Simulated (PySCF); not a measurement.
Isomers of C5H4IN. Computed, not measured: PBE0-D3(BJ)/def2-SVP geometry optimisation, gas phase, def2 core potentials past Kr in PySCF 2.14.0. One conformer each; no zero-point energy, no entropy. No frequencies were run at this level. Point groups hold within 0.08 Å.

Problem. Order them by energy at this level, lowest first, and give relative energies in kcal/mol.
A. `Ic1ccccn1` (2-iodopyridine)
B. `IC1=CC=CN=C1`
C. 4-iodopyridine (`IC1=CC=NC=C1`)

Solution. A (0.0), C (1.1), B (1.2).

Neighbours under 2.5 kcal/mol apart (Ic1ccccn1 and Ic1ccncc1; Ic1ccncc1 and Ic1cccnc1) can change places with a better method, another conformer or zero-point energy.

```csv
SMILES,E (Eh),E rel (kcal/mol),dipole (D),point group,"A, B, C (MHz)"
Ic1ccccn1,-544.93547,0.0,3.19,Cs,"5908, 763.5, 676.1"
Ic1ccncc1,-544.93371,1.1,0.95,C2v,"6039, 739.0, 658.4"
Ic1cccnc1,-544.93349,1.2,1.93,Cs,"5869, 751.4, 666.1"
```

Timing: 3 timed runs behind this (PBE0-D3(BJ)/def2-SVP geometry optimisation; inputs of 11 atoms) took 57 to 83 s of wall time each, on one thread of various Arm Neoverse and Intel Xeon processors. The hosts were shared with other jobs, which can slow a run.
